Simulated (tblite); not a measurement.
C₂H₈Cl₂Ge₂O.
Atom-mapped SMILES: `[Cl:1][CH:2]([Cl:3])[GeH2:4][O:5][CH2:6][GeH3:7]` (hydrogens: H8 on C2; H9, H10 on Ge4; H11, H12 on C6; H13, H14, H15 on Ge7)

Computed with GFN2-xTB (tblite), gas phase: L-BFGS steps from a force-field or distance-geometry start until the largest atomic force falls under 0.01 eV/Å.

Step 18: E = -690.0105 eV
```
atom  x, y, z in Å  |  force x, y, z in eV/Å
Cl1     1.6885    2.3651    0.3601   -0.072   0.179   0.043
C2      2.7113    0.9435    0.2370    0.016   0.037  -0.194
Cl3     3.8071    1.1075   -1.1498    0.003  -0.025  -0.018
Ge4     1.5446   -0.6471   -0.1870    0.024  -0.195  -0.100
O5     -0.1309   -0.5322    0.3848    0.130  -0.014   0.033
C6     -1.1562   -0.3078   -0.5812    0.047   0.001  -0.006
Ge7    -2.9500   -0.2021    0.2515   -0.082  -0.005   0.002
H8      3.3640    0.9099    1.1038   -0.146  -0.060   0.159
H9      2.1870   -1.8778    0.4030   -0.088  -0.019   0.067
H10     1.4442   -0.7237   -1.6937    0.027   0.014   0.037
H11    -0.9698    0.6073   -1.1415    0.025   0.241  -0.006
H12    -1.1621   -1.1125   -1.3205   -0.057  -0.121  -0.047
H13    -3.0000    0.4564    1.5863    0.129   0.034  -0.021
H14    -3.8192    0.5781   -0.6914    0.006  -0.055   0.050
H15    -3.5629   -1.5565    0.4054    0.039  -0.012   0.000
```

Step 19: E = -690.0178 eV
```
atom  x, y, z in Å  |  force x, y, z in eV/Å
Cl1     1.6833    2.3611    0.3553   -0.084   0.207   0.028
C2      2.7116    0.9434    0.2331   -0.039  -0.028  -0.102
Cl3     3.8161    1.1095   -1.1408    0.028  -0.016  -0.047
Ge4     1.5429   -0.6531   -0.1915    0.095  -0.083  -0.103
O5     -0.1320   -0.5429    0.3780    0.079   0.003  -0.108
C6     -1.1557   -0.3061   -0.5886   -0.054   0.034  -0.036
Ge7    -2.9503   -0.2015    0.2519   -0.054   0.000  -0.005
H8      3.3522    0.9094    1.1107   -0.149  -0.062   0.108
H9      2.1849   -1.8690    0.4131   -0.061  -0.100   0.100
H10     1.4764   -0.7342   -1.6997   -0.020   0.008   0.045
H11    -0.9763    0.6165   -1.1445    0.063   0.165   0.063
H12    -1.1744   -1.1035   -1.3389   -0.002  -0.085   0.021
H13    -2.9877    0.4565    1.5860    0.127   0.055  -0.002
H14    -3.8354    0.5764   -0.6803    0.033  -0.069   0.053
H15    -3.5601   -1.5546    0.4228    0.038  -0.028  -0.016
```

**Question.** Estimate the geometry and energy of step 20. (The exact step hangs on the optimiser's Hessian estimate; all steps are aligned on step 19, rigid shifts and turns removed.)

**Answer.** E = -690.0243 eV, largest force 0.222 eV/Å
```
atom  x, y, z in Å  |  force x, y, z in eV/Å
Cl1     1.6782    2.3629    0.3522   -0.051   0.166   0.006
C2      2.7106    0.9434    0.2274   -0.095  -0.048   0.011
Cl3     3.8228    1.1108   -1.1351    0.039  -0.003  -0.049
Ge4     1.5422   -0.6593   -0.1972    0.134   0.026  -0.073
O5     -0.1313   -0.5507    0.3729    0.021   0.016  -0.220
C6     -1.1552   -0.3041   -0.5942   -0.109   0.062  -0.056
Ge7    -2.9518   -0.2011    0.2518    0.011  -0.003   0.005
H8      3.3383    0.9061    1.1173   -0.159  -0.052   0.024
H9      2.1804   -1.8635    0.4220   -0.033  -0.158   0.124
H10     1.5008   -0.7419   -1.7039   -0.056  -0.006   0.020
H11    -0.9788    0.6265   -1.1442    0.075   0.060   0.112
H12    -1.1825   -1.0986   -1.3507    0.037  -0.020   0.072
H13    -2.9746    0.4572    1.5853    0.117   0.066   0.008
H14    -3.8468    0.5741   -0.6720    0.037  -0.066   0.042
H15    -3.5566   -1.5538    0.4352    0.032  -0.041  -0.026
```

The energy changes by -0.0065 eV. The first-order estimate −F·Δx gives -0.0087 eV and the mean of the old and new forces, exact on a quadratic surface, -0.0065 eV. The step makes an angle of 69° with the force vector and moves no atom by more than 0.026 Å.

What follows is the cost of the whole relaxation. On one thread of an Arm Neoverse N1, shared host with 64 logical CPUs at a one-minute load of 55, this took 2.8 s wall.
